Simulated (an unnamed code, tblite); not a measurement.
Cost and result up the ladder for Co(CCH)(CO)4 (C6HCoO4) (12 atoms). Charge 0, multiplicity 1. Geometry: PBE-D4/def2-SVP.

```xyz
12

Co    0.010   -0.529   -0.012
C    -0.027    1.367    0.030
C    -0.051    2.596    0.057
H    -0.072    3.677    0.081
C     0.044   -2.308   -0.051
O     0.066   -3.462   -0.076
C     1.460   -0.271   -1.050
O     2.380   -0.042   -1.708
C    -1.624   -0.337   -0.745
O    -2.663   -0.150   -1.209
C     0.184   -0.358    1.774
O     0.294   -0.184    2.909
```

The unnamed code on 2 threads of AMD EPYC 7R13 on a shared host and a share (18 GiB) of an NVIDIA H100 80GB HBM3; xTB runs through tblite. Times are rough, summed over both states, and most runs start from the orbitals of an earlier one. ωB97X-V/def2-TZVP serves as the yardstick here, not as an exact answer. The other state is a triplet at its own geometry.

The xTB rows come from tblite. LC-ωPBE has ω = 0.4 bohr⁻¹. Correlated methods freeze 15 core orbitals; core or outer-core shells of Co are correlated, in sets that lack core-valence functions.

Run but left out: HF/STO-3G, HF/def2-TZVP, MP2/def2-TZVP (triplet: ⟨S²⟩ 2.63 to 4.03, where a pure state has 2.00).

Correlated methods converge slowly with the basis.

xTB has no spin-polarisation term.

```csv
level,functions,wall time
GFN2-xTB,50,-
GFN1-xTB,51,-
BLYP-D4/def2-TZVP,361,6.1 s
r2SCAN-D4/def2-TZVP,361,7.5 s
LC-ωPBE/def2-TZVP,361,7.9 s
PBE-D4/def2-TZVP (with forces),361,8 s
RPA@PBE/def2-TZVP,361,11 s
ωB97X-V/def2-TZVP,361,12 s
PBE0-D4/def2-TZVP (with forces),361,13 s
```

Q: Estimate what each level gives for the triplet − singlet (eV).

A: 
```csv
level,triplet − singlet (eV),difference from ωB97X-V/def2-TZVP (eV),remarks
GFN2-xTB,2.45,1.22,–
GFN1-xTB,2.68,1.44,–
BLYP-D4/def2-TZVP,1.54,0.30,–
r2SCAN-D4/def2-TZVP,1.46,0.23,–
LC-ωPBE/def2-TZVP,1.51,0.28,–
PBE-D4/def2-TZVP (with forces),1.75,0.52,–
RPA@PBE/def2-TZVP,1.52,0.29,test for broken spin undecided (singlet)
ωB97X-V/def2-TZVP,1.23,0.00,–
PBE0-D4/def2-TZVP (with forces),1.19,-0.04,–
```
